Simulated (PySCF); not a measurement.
Bonds: Sn1-S2, Sn1-S11, Sn1-F20, Sn1-F21, Sn1-F22, Sn1-F23, S2-C3, S2-C4, S11-C12, S11-C13. C3 carries H5, H6, H7; C4 carries H8, H9, H10; C12 carries H14, H15, H16; C13 carries H17, H18, H19.

PySCF 2.14.0 with density-fitted response routines calculation with σ from GIAO-PBE0/pcSseg-1 (def2-TZVP on Sn) and PBE0-D3(BJ)/def2-SVP structure; one averaged value for each set of equivalent atoms, single conformer, scalar relativity only through the core potential, no solvent.

δ = σ(ref) − σ, references computed at the same level: 13C (σref 184.41) and 1H (σref 31.27) vs TMS; CS2 for 33S (σref 495.66); 19F (σref 177.25) against CFCl3.

| atoms | nucleus | count | δ (ppm) |
| --- | --- | --- | --- |
| F20/F21/F22/F23 | 19F | 4 | ? |
| H5/H6/H7/H8/H9/H10/H14/H15/H16/H17/H18/H19 | 1H | 12 | ? |
| S2/S11 | 33S | 2 | -43 |
| C3/C4/C12/C13 | 13C | 4 | 24.0 |

Fill in the missing shifts.

Answers


- H5/H6/H7/H8/H9/H10/H14/H15/H16/H17/H18/H19: 2.67 ppm, hydrogen on a carbon bonded to S
- F20/F21/F22/F23: -130.2 ppm, fluorine bonded to Sn

Sn is described by an effective core potential, so it has no shielding of its own here; spin–orbit effects on the atoms bonded to it, which can be large, are absent, and the values of these neighbours are rough. Shifts are as computed, not scaled to solution data. Of 1328 compounds with measured shifts, 309 miss one by over three times the rms of a fit or turn the order of signals round; such compounds aren't used in these exercises. Signals without a measured value on file couldn't be tested in this way. Unscaled 19F shifts against computed CFCl3 carry errors that often reach 10 to 50 ppm.

Timing: the PBE0/pcSseg-1 Sn:def2-TZVP NMR shielding run behind this (23 atoms in its input) took 67 s of wall time on 2 threads of Intel Xeon 6975P-C, with a peak memory of 2.4 GiB. The host was shared, so the time is rough.
